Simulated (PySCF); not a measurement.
Species: SnEt(OMe)3, C5H14O3Sn.
Bonds: Sn1–C2, Sn1–O9, Sn1–O14, Sn1–O19, C2–C3, O9–C10, O14–C15, O19–C20. Hydrogens: H4, H5 on C2; H6, H7, H8 on C3; H11, H12, H13 on C10; H16, H17, H18 on C15; H21, H22, H23 on C20.

Method: PBE0-D3(BJ)/def2-SVP geometry optimisation, gas phase, def2 core potentials past Kr in PySCF; density fitting, grid level 1; the optimiser is geomeTRIC in internal coordinates, started from a GFN2-xTB structure with every atom displaced at random (about 0.03 Å).

Step 1: E = -17364.5484 eV
```
atom  x, y, z in Å  |  force x, y, z in eV/Å
Sn1    -0.0584   -0.0799    0.1866   -0.579   0.563   0.173
C2      0.0692   -0.1094    2.3583    0.266  -0.137  -0.924
C3      0.3754    1.2665    2.9009    1.030   0.088   0.298
H4      0.9099   -0.8086    2.5326   -0.404  -0.006   0.246
H5     -0.8921   -0.5112    2.6967    0.044  -0.210   0.204
H6      0.4847    1.2228    4.0001   -0.238   0.053  -0.041
H7      1.3658    1.6234    2.5453   -0.328  -0.084  -0.059
H8     -0.3545    2.0334    2.6429   -0.343   0.118  -0.061
O9      1.7559    0.3763   -0.4384    0.136  -0.049  -0.176
C10     2.0513    0.7427   -1.7627   -0.324   0.255   0.192
H11     1.6608    0.0240   -2.5061    0.086  -0.101  -0.031
H12     3.1491    0.7916   -1.8599   -0.052   0.050  -0.118
H13     1.6145    1.7347   -2.0279    0.232  -0.227   0.085
O14    -1.2994    1.3633   -0.4482    0.390  -0.504   0.159
C15    -2.4399    1.0778   -1.2127   -0.010   1.009   0.077
H16    -2.2990    0.2611   -1.9230   -0.032  -0.407  -0.162
H17    -2.6823    1.9934   -1.8017    0.014  -0.293   0.112
H18    -3.3203    0.8787   -0.5729   -0.013  -0.188  -0.063
O19    -0.7498   -1.6301   -0.8610   -0.293   0.711   0.238
C20    -0.0387   -2.7870   -1.0465    0.943  -0.810  -1.015
H21     1.0360   -2.6456   -1.3262   -0.233   0.193   0.186
H22    -0.4474   -3.3598   -1.9105   -0.147   0.158   0.283
H23    -0.0336   -3.4683   -0.1875   -0.143  -0.181   0.398
```

Step 2: E = -17364.6502 eV
```
atom  x, y, z in Å  |  force x, y, z in eV/Å
Sn1    -0.0655   -0.0566    0.1985    0.224  -0.126   0.073
C2      0.0709   -0.1287    2.3286   -0.026   0.060  -0.262
C3      0.3724    1.2533    2.8829    0.065   0.009   0.173
H4      0.8798   -0.8386    2.5360    0.015  -0.151   0.159
H5     -0.8823   -0.5411    2.6881    0.034  -0.048   0.097
H6      0.4427    1.2228    3.9832   -0.076   0.020  -0.013
H7      1.3383    1.6281    2.5187    0.044   0.037  -0.086
H8     -0.3968    1.9897    2.6089   -0.031   0.002   0.015
O9      1.7569    0.3708   -0.4444    0.050  -0.061  -0.036
C10     2.0268    0.7263   -1.7727   -0.091  -0.123   0.096
H11     1.6337   -0.0063   -2.5042    0.024  -0.012  -0.006
H12     3.1191    0.7777   -1.9077    0.045   0.007  -0.016
H13     1.6059    1.7099   -2.0371   -0.041   0.122  -0.034
O14    -1.2601    1.3654   -0.4213   -0.276   0.268  -0.177
C15    -2.4011    1.0988   -1.1932   -0.006   0.034   0.030
H16    -2.2644    0.2538   -1.8897   -0.017  -0.029  -0.001
H17    -2.6508    1.9921   -1.7888    0.029   0.058  -0.018
H18    -3.2808    0.8745   -0.5601   -0.010  -0.030  -0.007
O19    -0.7472   -1.5993   -0.8484   -0.158   0.219   0.027
C20    -0.0153   -2.7615   -1.0459    0.304  -0.291  -0.044
H21     1.0460   -2.5788   -1.3129   -0.037   0.021   0.022
H22    -0.4543   -3.3352   -1.8809   -0.057   0.017   0.009
H23    -0.0166   -3.4274   -0.1594   -0.008  -0.002  -0.002
```

Step 3: E = -17364.6631 eV
```
atom  x, y, z in Å  |  force x, y, z in eV/Å
Sn1    -0.0637   -0.0538    0.2016   -0.183   0.241  -0.082
C2      0.0812   -0.1430    2.3322   -0.054   0.079  -0.030
C3      0.3738    1.2409    2.8995   -0.172  -0.010   0.014
H4      0.8805   -0.8605    2.5600    0.054  -0.067   0.020
H5     -0.8654   -0.5625    2.7056    0.010   0.017   0.001
H6      0.4268    1.2100    3.9995    0.005  -0.004   0.006
H7      1.3316    1.6315    2.5312    0.060   0.036  -0.030
H8     -0.4126    1.9641    2.6245    0.077  -0.040   0.030
O9      1.7566    0.3569   -0.4537    0.041  -0.037   0.019
C10     2.0030    0.7020   -1.7868    0.000  -0.060  -0.024
H11     1.6099   -0.0427   -2.5067   -0.006   0.012   0.004
H12     3.0930    0.7616   -1.9425    0.033   0.001   0.013
H13     1.5746    1.6829   -2.0554   -0.053   0.064  -0.029
O14    -1.2726    1.3927   -0.4341    0.103  -0.151   0.055
C15    -2.4136    1.1448   -1.2128    0.093  -0.231   0.032
H16    -2.2861    0.2944   -1.9111   -0.014   0.089   0.037
H17    -2.6463    2.0426   -1.8064    0.017   0.080  -0.038
H18    -3.3010    0.9213   -0.5897   -0.002   0.018   0.016
O19    -0.7301   -1.6056   -0.8359   -0.042  -0.007  -0.027
C20     0.0267   -2.7628   -1.0349   -0.005  -0.094   0.181
H21     1.0780   -2.5587   -1.3135    0.013   0.005  -0.013
H22    -0.4277   -3.3445   -1.8535    0.001  -0.024  -0.046
H23     0.0407   -3.4220   -0.1386    0.022   0.083  -0.110
```

**Question.** Estimate the geometry and energy of step 4. (The exact step hangs on the optimiser's Hessian estimate; all steps are aligned on step 3, rigid shifts and turns removed.)

**Answer.** E = -17364.6681 eV, largest force 0.066 eV/Å
```
atom  x, y, z in Å  |  force x, y, z in eV/Å
Sn1    -0.0678   -0.0495    0.2006   -0.002   0.003   0.056
C2      0.0759   -0.1413    2.3344    0.025   0.005  -0.009
C3      0.3693    1.2386    2.9115   -0.034  -0.008  -0.024
H4      0.8733   -0.8657    2.5651   -0.027   0.025  -0.018
H5     -0.8712   -0.5586    2.7081   -0.008   0.005  -0.014
H6      0.4203    1.1997    4.0115    0.017  -0.005   0.002
H7      1.3299    1.6321    2.5449   -0.020   0.000   0.015
H8     -0.4134    1.9653    2.6424    0.027  -0.014   0.006
O9      1.7523    0.3524   -0.4615    0.040  -0.031   0.000
C10     1.9871    0.6936   -1.7982   -0.007   0.042  -0.028
H11     1.5930   -0.0557   -2.5124   -0.004   0.002   0.001
H12     3.0770    0.7588   -1.9604   -0.009   0.007   0.007
H13     1.5483    1.6735   -2.0691    0.003  -0.037   0.002
O14    -1.2624    1.3905   -0.4333   -0.007  -0.011   0.012
C15    -2.3993    1.1459   -1.2159    0.004  -0.018  -0.041
H16    -2.2751    0.2994   -1.9166    0.007   0.035   0.022
H17    -2.6187    2.0509   -1.8089   -0.012  -0.015  -0.003
H18    -3.2918    0.9298   -0.5968    0.009   0.014   0.005
O19    -0.7334   -1.6072   -0.8333   -0.015  -0.022   0.001
C20     0.0348   -2.7588   -1.0317   -0.008  -0.018   0.063
H21     1.0810   -2.5423   -1.3209    0.007  -0.001  -0.010
H22    -0.4185   -3.3499   -1.8461    0.010   0.000  -0.004
H23     0.0668   -3.4121   -0.1349    0.003   0.041  -0.041
```

The energy changes by -0.0050 eV. The first-order estimate −F·Δx gives -0.0092 eV and the mean of the old and new forces, exact on a quadratic surface, -0.0051 eV. The step makes an angle of 79° with the force vector and moves no atom by more than 0.031 Å.

The cost below is that of the whole optimisation. The run took 14 min on an Arm Neoverse N1 with one thread, shared host, and the process peaked at 1.0 GiB of memory.
